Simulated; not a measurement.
Pt XXIV, 55 electrons, occupied as [Kr] 4d10 4f9. All-electron calculation, scalar-relativistic Kohn-Sham, PBE, spin-unpolarised, spherical densities, finite nucleus; Fermi nuclear charge, rms radius 5.427 fm. Program: a radial shooting solver on a logarithmic mesh with Libxc functionals.

X-ray form factor f0, the Fourier transform of the density (f0(0) = 55):

sin(theta)/lambda (1/angstrom)  f0 (electrons)
0.05                                    54.878
0.1                                     54.514
0.15                                    53.915
0.2                                     53.095
0.25                                    52.069
0.3                                     50.857
0.4                                     47.971
0.5                                     44.642
0.6                                     41.079
0.8                                     34.008
1                                       27.886
1.25                                    22.230
1.5                                     18.584
2                                       14.612

Run time: the calculation behind this took 0.11 s (wall time) on one thread (processor not recorded).
